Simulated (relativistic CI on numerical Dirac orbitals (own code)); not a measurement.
# Hs XI: computed level list

Method of calculation: Dirac-Coulomb-Breit CI, KLI orbitals optimised for each configuration, model QED, unscaled Slater integrals (own radial code, finite nucleus).

CI space (outside the closed core [Xe] 4f14 5d10): 5f12.6s2.6p6, 5f13.6s2.6p5, 5f12.6s2.6p5.6d, 5f13.6s.6p6, 5f11.6s2.6p6.6d, 5f12.6s.6p6.6d, 5f12.6s2.6p5.7s, 5f11.6s2.6p6.5g, 5f11.6s2.6p6.7s, 5f12.6s2.6p5.6g, 5f12.6s.6p6.6f, 5f12.6s2.6p5.7d, 5f13.6p6.6d, 5f13.6p6.7s, 5f13.6p6.5g, 5f14.6p6, 5f14.6p5.6d, 5f14.6p5.7s. Double excitations out of closed p, d and f shells are left out; levels of such configurations are missing from the list, as are those of other unlisted configurations, and high levels can miss mixing partners.

| No. | Configuration | Term | J | E (cm⁻¹) | % | Next component (%) | Lifetime (s) |
| --- | --- | --- | --- | --- | --- | --- | --- |
| 1 | 5f13.6s2.6p5 | 3F | 4 | 0 | 77 | 14 1G |  |
| 2 | 5f13.6s2.6p5 | 1F | 3 | 780 | 50 | 35 3D | 1.54e+03 |
| 3 | 5f13.6s2.6p5 | 3G | 5 | 4048 | 100 |  | 7.45e+00 |
| 4 | 5f13.6s2.6p5 | 1D | 2 | 19784 | 56 | 37 3D | 8.49e-02 |
| 5 | 5f13.6s2.6p5 | 3F | 3 | 32862 | 55 | 21 3G | 1.46e-03 |
| 6 | 5f13.6s2.6p5 | 3F | 2 | 40844 | 53 | 40 3D | 1.33e-03 |
| 7 | 5f13.6s2.6p5 | 3G | 4 | 47951 | 50 | 48 1G | 8.38e-04 |
| 8 | 5f13.6s2.6p5 | 3D | 1 | 50429 | 100 |  | 2.29e-03 |
| 9 | 5f12.6s2.6p6 | 3H | 6 | 94483 | 96 | 4 1I | 4.44e-03 |
| 10 | 5f12.6s2.6p6 | 3F | 4 | 100794 | 61 | 34 1G | 2.59e-03 |
| 11 | 5f12.6s2.6p6 | 1D | 2 | 118732 | 51 | 28 3F | 2.11e-03 |
| 12 | 5f12.6s2.6p6 | 3H | 5 | 128731 | 100 |  | 7.97e-04 |
| 13 | 5f12.6s2.6p6 | 3F | 4 | 134878 | 35 | 34 1G | 7.92e-04 |
| 14 | 5f12.6s2.6p6 | 3F | 3 | 136570 | 100 |  | 7.90e-04 |
| 15 | 5f12.6s2.6p6 | 3P | 0 | 147931 | 73 | 27 1S | 1.03e-03 |
| 16 | 5f12.6s2.6p6 | 3P | 2 | 153518 | 56 | 44 3F | 7.70e-04 |
| 17 | 5f12.6s2.6p6 | 1I | 6 | 160107 | 96 | 4 3H | 1.13e-03 |
| 18 | 5f12.6s2.6p6 | 3P | 1 | 165189 | 100 |  | 7.77e-04 |
| 19 | 5f12.6s2.6p6 | 3H | 4 | 168252 | 65 | 30 1G | 4.10e-04 |
| 20 | 5f12.6s2.6p6 | 1D | 2 | 186236 | 48 | 27 3F | 3.33e-04 |
| 21 | 5f12.6s2.6p6 | 1S | 0 | 231084 | 73 | 27 3P | 1.56e-04 |
| 22 | 5f13.6s2.6p5 | 3D | 3 | 306420 | 58 | 28 3F | 1.56e-06 |
| 23 | 5f13.6s2.6p5 | 3G | 4 | 312155 | 39 | 37 1G | 1.53e-06 |
| 24 | 5f13.6s2.6p5 | 3G | 3 | 335906 | 75 | 18 1F | 1.67e-06 |
| 25 | 5f13.6s2.6p5 | 3F | 2 | 351319 | 40 | 37 1D | 1.47e-06 |
| 26 | 5f12(3H).6p5<4I°>.6d | 5G° | 6 | 430797 | 67 | 17 5H° | 4.69e-08 |
| 27 | 5f12(3F).6p5<4G°>.6d | 5D° | 4 | 438273 | 26 | 24 3F° | 7.50e-08 |
| 28 | 5f12(3H).6p5<4H°>.6d | 5F° | 5 | 439891 | 42 | 22 5G° | 3.84e-09 |
| 29 | 5f12(3H).6p5<2G°>.6d | 3I° | 6 | 444873 | 28 | 19 5G° | 1.72e-08 |
| 30 | 5f12(3H).6p5<4I°>.6d | 5H° | 7 | 445359 | 31 | 29 5I° | 7.02e-09 |
| 31 | 5f12(3H).6p5<4G°>.6d | 5D° | 4 | 447875 | 33 | 32 3F° | 3.11e-09 |
| 32 | 5f12(1G).6p5<2G°>.6d | 3F° | 3 | 448247 | 30 | 28 3D° | 8.12e-09 |
| 33 | 5f12(3H).6p5<4H°>.6d | 5G° | 6 | 450209 | 34 | 23 3H° | 7.77e-08 |
| 34 | 5f12(3F).6p5<4G°>.6d | 5F° | 5 | 450861 | 26 | 24 5G° | 2.35e-09 |
| 35 | 5f12(3H).6p5<4I°>.6d | 3L° | 9 | 451084 | 54 | 31 5L° | 4.06e-01 |
| 36 | 5f12(3H).6p5<4H°>.6d | 3K° | 8 | 451170 | 39 | 23 5K° | 3.22e-01 |
| 37 | 5f12(1G).6p5<2F°>.6d | 3H° | 4 | 452153 | 29 | 25 3G° | 8.91e-09 |
| 38 | 5f12(3H).6p5<2H°>.6d | 3G° | 5 | 452354 | 31 | 22 3H° | 9.05e-09 |
| 39 | 5f12(3H).6p5<4I°>.6d | 5H° | 7 | 452753 | 36 | 26 3I° | 6.54e-08 |
| 40 | 5f12(3F).6p5<2D°>.6d | 3D° | 2 | 454557 | 30 | 24 3F° | 4.68e-09 |
| 41 | 5f12.6s2.6p5.6d | 3G° | 5 | 455157 | 28 | 18 3H° | 9.55e-09 |
| 42 | 5f12(3F).6p5<2D°>.6d | 3F° | 3 | 457032 | 26 | 23 3G° | 3.07e-09 |
| 43 | 5f12(3H).6p5<4H°>.6d | 3I° | 7 | 457402 | 31 | 21 5H° | 5.79e-06 |
| 44 | 5f12(3F).6p5<4G°>.6d | 3H° | 6 | 457427 | 26 | 24 5G° | 4.34e-08 |
| 45 | 5f12(3H).6p5<2H°>.6d | 3F° | 4 | 457747 | 35 | 16 3G° | 2.45e-09 |

Energies count from the lowest computed level; ° marks odd parity; lifetimes are radiative, by E1, M1, E2, M2, E3 decay to levels of this space only. Percentages are summed over parent terms; the parents shown are those of the largest component, closed shells are left out there, and <> holds an intermediate term.

The mean weight of the leading LS term, summed over parents, in these 45 levels is 53 %, and that of the leading jj configuration (from the same eigenvectors) 94 %, so jj coupling describes them better and the LS labels are nominal.

At this charge transitions that keep the count of f electrons are usually good to a few per cent. Terms inside the open d or f shell come out 10 to 20 % too wide with unscaled integrals. Levels and lines within the n = 5 or 6 shells can be off by up to 10 % or somewhat more, and those that change n by about 2 %, since core polarisation is missing. Levels that differ in their count of f electrons can be misplaced by several ten thousand cm⁻¹, since the correlation energy of f electrons is missing or only estimated; rates across such gaps can be off by orders of magnitude. The computed lowest level isn't the tabulated ground level, which NIST ASD gives as 5f12 3H6; for such ions that label comes from theory and may be the wrong one.

LS names give the leading component of a level, which can be under half, so a name can repeat, a term be missing and a line seem to break the LS rules.

Time and hardware: the calculation behind this took 6 s of wall time on one thread of Arm Neoverse V1. The host was shared with other jobs.
